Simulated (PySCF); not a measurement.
Predicted microwave data (PBE0/pcSseg-1 in PySCF (dipole) on a GFN2-xTB geometry, gas phase) for one isomer of C4H16N2OSi2:

```
Rotational constants : A = 1388, B = 695.5, C = 657.1 MHz
Dipole components    : |μa| = 0.32 D, |μb| = 0.42 D, |μc| = 0.26 D
Inertial defect      : -321.86 u·Å²
κ                    : -0.90
```

Problem. Which candidate fits, each taken in the one conformer that was computed?
A. `[CH3:1][CH2:2][CH2:3][O:4][Si@:5]([NH2:6])([SiH3:7])[NH:8][CH3:9]` with C1–C2–C3–O4 65°, C2–C3–O4–Si5 -135°, C3–O4–Si5–N6 47°, O4–Si5–N6–H 44° and 180°, O4–Si5–N8–C9 170°
B. `[CH3:1][CH2:2][SiH2:3][O:4][Si@@H:5]([NH2:6])[N:7]([CH3:8])[CH3:9]` with C1–C2–Si3–O4 -179°, C2–Si3–O4–Si5 -54°, Si3–O4–Si5–N6 123°, O4–Si5–N6–H -65° and 70°, O4–Si5–N7–C8 -170°
C. `[CH3:1][Si:2]([CH3:3])([CH3:4])[O:5][CH2:6][SiH:7]([NH2:8])[NH2:9]` with Si2–O5–C6–Si7 177°, O5–C6–Si7–N8 55°, C6–Si7–N8–H 78° and -56°, C6–Si7–N9–H 30° and 168°
D. `[CH3:1][NH:2][Si@H:3]([NH2:4])[O:5][SiH2:6][CH:7]([CH3:8])[CH3:9]` with C1–N2–Si3–N4 174°, N2–Si3–N4–H -45° and 179°, N2–Si3–O5–Si6 56°, Si3–O5–Si6–C7 -31°, O5–Si6–C7–C8 177°
E. `[CH3:1][CH2:2][C@@H:3]([O:4][SiH3:5])[Si@@H:6]([NH2:7])[NH:8][CH3:9]` with C1–C2–C3–O4 -59°, C2–C3–O4–Si5 -71°, C2–C3–Si6–N7 135°, C3–Si6–N7–H 43° and 180°, C3–Si6–N8–C9 178°
F. `[CH3:1][CH:2]([CH3:3])[O:4][Si@H:5]([CH3:6])[SiH:7]([NH2:8])[NH2:9]` with C1–C2–O4–Si5 -93°, C2–O4–Si5–C6 -56°, O4–Si5–Si7–N8 -142°, Si5–Si7–N8–H 61° and -71°, Si5–Si7–N9–H -58° and 167°

Solution. E. It is CC[C@@H](O[SiH3])[Si@@H](N)NC, an asymmetric top, point group C1. The candidates at the same level (rigid rotor, commonest isotopes):

```
                       SMILES  A (MHz)  B (MHz)  C (MHz)  μa (D)  μb (D)  μc (D)  Δ (u·Å²)  point group                        rotor
       CCCO[Si@](N)([SiH3])NC     1539    697.2    581.7    0.25    1.09    0.61   -184.65           C1               asymmetric top
       C[Si](C)(C)OC[SiH](N)N     1825    559.5    540.7    1.25    0.72    0.12   -245.51           C1  near-prolate asymmetric top
     CC(C)O[Si@H](C)[SiH](N)N     1854    552.4    531.2    0.61    0.99    0.29   -236.26           C1  near-prolate asymmetric top
CC[C@@H](O[SiH3])[Si@@H](N)NC     1388    695.5    657.1    0.32    0.42    0.26   -321.86           C1               asymmetric top
     CC[SiH2]O[Si@@H](N)N(C)C     2465    509.2    443.1    0.46    0.50    0.34    -57.01           C1  near-prolate asymmetric top
      CN[Si@H](N)O[SiH2]C(C)C     1618    692.3    631.8    0.14    0.99    1.07   -242.52           C1               asymmetric top
```

`CC[SiH2]O[Si@@H](N)N(C)C` has A 78 % too high; `CC(C)O[Si@H](C)[SiH](N)N` has A 34 % too high; `C[Si](C)(C)OC[SiH](N)N` has A 32 % too high; `CCCO[Si@](N)([SiH3])NC` has C 11 % too low; `CN[Si@H](N)O[SiH2]C(C)C` has A 17 % too high. No structure here is proved a minimum.

Cost: 6 timed runs behind this (PBE0/pcSseg-1 NMR shielding; inputs of 25 atoms) needed 73 s to 2 min of wall time each (median 83 s), on one thread of Arm Neoverse N1 or Arm Neoverse V1. The hosts were shared with other jobs.
